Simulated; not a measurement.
Task: Spin polarisation of the 4f3 shell in Pr. Start: [Xe] 4f(up 1.5, down 1.5) 6s2; electrons of 4f are moved from spin down to spin up, other shells keep equal spins. Calculated with a radial shooting solver on a logarithmic mesh with Libxc functionals: scalar-relativistic Kohn-Sham, PBEsol, spin-polarised, spherical densities, point nucleus. Estimate the energy gained and the exchange splitting at a moment of 3 Bohr magnetons.

Result: At moment 3 the spin-polarisation energy is -1.332 eV and the 4f exchange splitting 1.759 eV, that is 0.586 eV per Bohr magneton; E = -I m^2/4 would give I = 0.592 eV.

Time and hardware: of two timed runs behind this, the shorter took 0.35 s of wall time and the longer 0.37 s, on one thread (processor not recorded).
